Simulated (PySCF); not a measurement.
## Computed data sheet: `CC[SiH2][SiH2]NC`

C₃H₁₃NSi₂.
Cartesian coordinates in Å at the GFN2-xTB level; atoms count from 1:
```
atom  x, y, z in Å
C1    -2.390    0.842    0.256
C2    -2.400   -0.682    0.232
Si3   -0.788   -1.426   -0.470
Si4    1.044   -0.724    0.736
N5     1.839    0.456   -0.232
C6     3.078    1.087    0.147
H7    -3.320    1.235    0.667
H8    -1.567    1.212    0.866
H9    -2.274    1.241   -0.751
H10   -2.559   -1.051    1.247
H11   -3.256   -1.023   -0.354
H12   -0.950   -2.886   -0.409
H13   -0.764   -1.085   -1.903
H14    2.077   -1.744    0.968
H15    0.702   -0.235    2.094
H16    1.280    1.061   -0.815
H17    3.631    1.400   -0.741
H18    2.926    1.964    0.787
H19    3.681    0.368    0.697
```

Structural features include: Si–H bond and C–Si bond.

GFN2-xTB geometry:

- Point group of the GFN2-xTB geometry: C1
- Rotational constants A, B, C of the GFN2-xTB geometry: 3.691, 1.058, 0.930 GHz

**wB97X-D/def2-SVPD ground state and vertical TDDFT (core frozen in the response) (PySCF)**

- Dipole moment: 1.31 D
- HOMO energy: -8.56 eV
- LUMO energy: 1.58 eV
- HOMO–LUMO gap: 10.14 eV
- Lowest singlet excitation: 5.60 eV (221 nm, f = 0.005)
- Strongest line among the 8 lowest singlet transitions: S7 at 7.38 eV (168 nm, f = 0.063)
- Lowest triplet excitation (Tamm–Dancoff): 5.36 eV
- Static isotropic polarisability: 101.3 au
- Electronic spatial extent ⟨r²⟩ about the centre of nuclear charge: 1374 bohr²

Monoisotopic mass (most abundant isotopes): 119.0587 u.

S1 lies 4.54 eV below the HOMO–LUMO gap; its leading configuration is HOMO→LUMO, weight 0.94. The rotational constants make it an asymmetric top with κ = (2B − A − C)/(A − C) = -0.91, nearer the prolate limit (−1). In wavenumbers S1 is 45200 cm⁻¹ (1 eV = 8065.54 cm⁻¹). The dipole equals about 4.4 × 10⁻³⁰ C·m (1 D = 3.33564 × 10⁻³⁰ C·m). The principal polarisabilities are 90.2, 96.7 and 117.0 au; their mean is the isotropic value. No computed singlet falls in the visible range (750 to 380 nm, 1.65 to 3.26 eV); S1 lies 2.34 eV above its blue end. The vertical singlet–triplet gap S1 − T1 is 0.24 eV (TDDFT singlet less Tamm–Dancoff triplet; S1: HOMO→LUMO, weight 0.94; T1: HOMO→LUMO, weight 0.88).

The structure is a single GFN2-xTB conformer in the gas phase; no vibrational or solvent corrections.

Timing: the TDDFT wB97X-D/def2-SVPD run behind this (19 atoms in its input) needed 44 s of wall time on one thread of Intel Xeon 6975P-C, with a peak memory of 1 GiB. The host was shared with other jobs, which can slow a run.
